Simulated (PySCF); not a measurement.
# Dipole response of Po(2+) (polonium, charge +2)

[Xe] 4f14 5d10 6s1 6p3, high-spin 5S determinant (an excited configuration). Calculation: PySCF 2.14, in ANO-RCC-VTZP (8s7p5d3f2g, 93 functions); scalar relativity by spin-free X2C-1e. Coupled (time-dependent) response in atomic units; α is the mean over directions. The basis has no added diffuse functions, which lowers α and C₆.

```
method  mean α (bohr³)  C₆ (like pair)  S(−4)
 TPSSh           15.62           125.5  45.30
```

S(−4) is the Cauchy moment in α(ω) = α(0) + S(−4) ω² + …

α(iu) at TPSSh:

```json
{"u (hartree)": "0", "α(iu) (bohr³)": "15.62"}
{"u (hartree)": "0.0500", "α(iu) (bohr³)": "15.51"}
{"u (hartree)": "0.100", "α(iu) (bohr³)": "15.18"}
{"u (hartree)": "0.200", "α(iu) (bohr³)": "14.03"}
{"u (hartree)": "0.300", "α(iu) (bohr³)": "12.51"}
{"u (hartree)": "0.500", "α(iu) (bohr³)": "9.514"}
{"u (hartree)": "0.750", "α(iu) (bohr³)": "6.814"}
{"u (hartree)": "1.00", "α(iu) (bohr³)": "5.130"}
{"u (hartree)": "1.50", "α(iu) (bohr³)": "3.308"}
{"u (hartree)": "2.00", "α(iu) (bohr³)": "2.368"}
{"u (hartree)": "3.00", "α(iu) (bohr³)": "1.418"}
{"u (hartree)": "5.00", "α(iu) (bohr³)": "0.6789"}
```

A single London oscillator, α(iu) = α/(1 + u²/ω²), gives C₆ = (3/4) ω α². Matching the computed C₆ needs ω = 4 × 125.5 / (3 × 15.62²) = 0.686 hartree.

For an ion, C₆ is the dispersion term alone; charge-induced terms of lower order in 1/R come first.

Spin-orbit coupling, which splits the p, d and f shells strongly at this Z, is absent. Spin-orbit coupling is strong in this species (close to jj coupling), so the high-spin LS determinant is a model state, not a physical level.
